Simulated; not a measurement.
Values are calculated unless marked as measured or tabulated.
Bk I, 97 electrons, occupied as [Rn] 5f9 6d1 7s1 (not the ground configuration). Level of theory: Dirac Kohn-Sham, PBE, spin-unpolarised, spherical densities, finite nucleus; open shells fill j = l - 1/2 first; Fermi nuclear charge, rms radius 5.82 fm (estimated from 0.836 A^(1/3) + 0.57 fm) (a radial shooting solver on a logarithmic mesh with Libxc functionals).

Unscreened Slater integrals over Kohn-Sham orbitals (cm^-1). Large and small components are both included. Empty in this configuration: 6d5/2.

F0(6d3/2,6d3/2): 52847
F2(6d3/2,6d3/2): 24712
F0(6d3/2,5f7/2): 71598
F2(6d3/2,5f7/2): 19262
G3(6d3/2,5f7/2): 8545.2
G5(6d3/2,5f7/2): 6179.0
F0(6d3/2,5f5/2): 72017
F2(6d3/2,5f5/2): 18613
G1(6d3/2,5f5/2): 11317
G3(6d3/2,5f5/2): 7787.5
F0(6d3/2,7s1/2): 50082
G2(6d3/2,7s1/2): 21149
F0(6d3/2,6d5/2): 48776
F2(6d3/2,6d5/2): 22361
G2(6d3/2,6d5/2): 22252
G4(6d3/2,6d5/2): 13913
F0(5f7/2,5f7/2): 157110
F2(5f7/2,5f7/2): 75515
F4(5f7/2,5f7/2): 48628
F6(5f7/2,5f7/2): 35480
F0(5f7/2,5f5/2): 160490
F2(5f7/2,5f5/2): 77410
F4(5f7/2,5f5/2): 49925
G2(5f7/2,5f5/2): 77293
G4(5f7/2,5f5/2): 49867
G6(5f7/2,5f5/2): 36414
F0(5f7/2,7s1/2): 62290
G3(5f7/2,7s1/2): 3758.3
F0(5f7/2,6d5/2): 63196
F2(5f7/2,6d5/2): 15064
F4(5f7/2,6d5/2): 7347.0
G1(5f7/2,6d5/2): 9273.4
G3(5f7/2,6d5/2): 6240.9
G5(5f7/2,6d5/2): 4514.6
F0(5f5/2,5f5/2): 164040
F2(5f5/2,5f5/2): 79485
F4(5f5/2,5f5/2): 51361
F0(5f5/2,7s1/2): 62542
G3(5f5/2,7s1/2): 3335.3
F0(5f5/2,6d5/2): 63502
F2(5f5/2,6d5/2): 14478
F4(5f5/2,6d5/2): 6910.8
G1(5f5/2,6d5/2): 8112.8
G3(5f5/2,6d5/2): 5619.2
G5(5f5/2,6d5/2): 4105.3
F0(7s1/2,7s1/2): 48812
F0(7s1/2,6d5/2): 46774
G2(7s1/2,6d5/2): 20493
F0(6d5/2,6d5/2): 45385
F2(6d5/2,6d5/2): 20712
F4(6d5/2,6d5/2): 12884

Cost: the run behind this took 0.17 s on one thread (processor not recorded).
